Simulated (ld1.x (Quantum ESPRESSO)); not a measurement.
**thulium (Tm): excitation energies, all-electron against TM**

thulium, norm-conserving Troullier–Martins (Kleinman–Bylander form), made with ld1.x (Quantum ESPRESSO) 7.5 (LDA (PZ), scalar-relativistic). Core [Kr] 4d10, reference 4f13 5s2 5p6 5d0 6s2 6p0. Waves: 5p (bound): rc 2.10 bohr; 5d (bound, empty): rc 2.30 bohr; 4f (bound): rc 0.80 bohr; 5s (bound): rc 1.50 bohr. Local part: the s channel. Core correction: a·sin(br)/r model core, default radius (core density twice the valence density).

Occupied shells without a wave of their own: 6s. They enter only through the test configuration that unscreens the potential, and ld1.x also counts them in the model core charge.

Energies are relative to the spin-unpolarised reference configuration 4f13 5s2 5p6 5d0 6s2 6p0; without spin polarisation the order of configurations can differ from experiment. Spin-polarised rows fill each open shell by Hund’s rule, majority spin first. Not all tests gave a result: 5 of 9 tests not solved or not reliable. Left out of the table: 4f13 5s2 5p6 5d0 6s1 6p0 (solver errors, printed error -329 meV); 4f13 5s2 5p6 5d0 6s0 6p0 (solver errors, printed error -1.2 eV); 4f12 5s2 5p6 5d0 6s0 6p0 (solver errors, printed error -1.8 eV); 4f11 5s2 5p6 5d0 6s0 6p0 (solver errors, printed error -2.7 eV); 4f13 5s2 5p6 5d0 6s1 6p0 (spin-polarised) (solver errors, printed error -371 meV). The frozen-core shift is the all-electron ΔE with the core orbitals held at their reference shape minus the fully relaxed ΔE.

ld1.x takes every shell without a wave as core, so the model core holds the 6s electrons as well and exchange and correlation see them twice. This cancels in the reference configuration, but the file is broken for other ones, and its errors say nothing about a proper core correction.

| valence configuration | charge | ΔE all-electron (eV) | error AE − PS (meV) | frozen-core shift (meV) |
| --- | --- | --- | --- | --- |
| 4f13 5s2 5p6 5d0 6s0 6p1 | +1 | 10.510 | -523 | +5.4 |
| 4f14 5s2 5p6 5d0 6s0 6p0 | +1 | 8.586 | -708 | +75 |
| 4f13 5s2 5p6 5d0 6s0 6p2 | 0 | 6.178 | -424 | +3.4 |
| 4f13 5s2 5p6 5d0 6s2 6p0 (spin-polarised) | 0 | -0.179 | +23 | +0.4 |

A Bessel basis up to 400 Ry misses an occupied level by 0.03 Ry, so cutoffs and ghosts were not judged.

The run behind this needed 6.3 s of wall time on one thread (processor not recorded).
